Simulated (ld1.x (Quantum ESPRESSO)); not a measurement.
Pseudopotential generation for indium: PAW, revPBE, scalar-relativistic.

* Element: indium (In)
* Generator: ld1.x (Quantum ESPRESSO) 7.5
* Type: PAW
* Functional: revPBE
* Relativity: scalar-relativistic
* Frozen core: [Kr] 4d10
* Valence charge: 3
* Reference configuration: 5s1.5 5p1.5
* Partial waves: 5s (bound): rcut 2.10, rcutus 2.60 bohr; 5s channel at 0.8 Ry: rcut 2.10, rcutus 2.60 bohr; 5p (bound): rcut 2.45, rcutus 3.25 bohr; 5p channel at 0.9 Ry: rcut 2.45, rcutus 3.25 bohr; 5d channel at 0.5 Ry: rcut 1.95, rcutus 2.55 bohr; 5d channel at 2.7 Ry: rcut 1.95, rcutus 2.55 bohr
* Local potential: all-electron potential smoothed inside 3.15 bohr (lloc = -2)
* Core correction: a·sin(br)/r model core inside 1.50 bohr
* Augmentation charge: GAUSS, radius 1.60 bohr

**Question.** Does the generator finish with these settings?

**Answer.** No. ld1.x (Quantum ESPRESSO) 7.5 stopped with "new_paw_hamiltonian: negative rho": the spherical valence density built from the smooth waves and the augmentation charge turned negative at some radius.

Timing: the calculation behind this lasted 0.16 s of wall time on one thread (processor not recorded).
